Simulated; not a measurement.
Results of a calculation; reference values are marked as such.
Sg16+, 90 electrons, occupied as [Hg] 5f(5/2: 5, 7/2: 3) 6p(1/2: 2, 3/2: 0) (not the ground configuration). Level of theory: Dirac Kohn-Sham, PBE, spin-unpolarised, spherical densities, finite nucleus; Fermi nuclear charge, rms radius 5.97 fm (estimated from 0.836 A^(1/3) + 0.57 fm) (a radial shooting solver on a logarithmic mesh with Libxc functionals).

Spin-orbit splittings of the eigenvalues, e(l+1/2) - e(l-1/2), with zeta = 2 splitting/(2l+1) and mean radii in bohr:

\begin{tabular}{lrrrrr}
shell & occ. & splitting (eV) & zeta (eV) & <r> j=l-1/2 & <r> j=l+1/2 \\ \hline
2p & 6 & 7970 & 5314 & 0.03523 & 0.04757 \\
3p & 6 & 1903 & 1269 & 0.1093 & 0.1312 \\
3d & 10 & 346.9 & 138.7 & 0.1122 & 0.1184 \\
4p & 6 & 530.9 & 353.9 & 0.2486 & 0.2894 \\
4d & 10 & 90.61 & 36.25 & 0.2816 & 0.2929 \\
4f & 14 & 26.07 & 7.449 & 0.2730 & 0.2783 \\
5p & 6 & 148.4 & 98.92 & 0.5136 & 0.5919 \\
5d & 10 & 22.54 & 9.014 & 0.6277 & 0.6506 \\
5f & 8 & 4.907 & 1.402 & 0.7395 & 0.7513 \\
6p & 2 & 41.42 & 27.61 & 1.017 & 1.149 \\
\end{tabular}

Run time: the run behind this needed 0.39 s of wall time on one thread (processor not recorded).
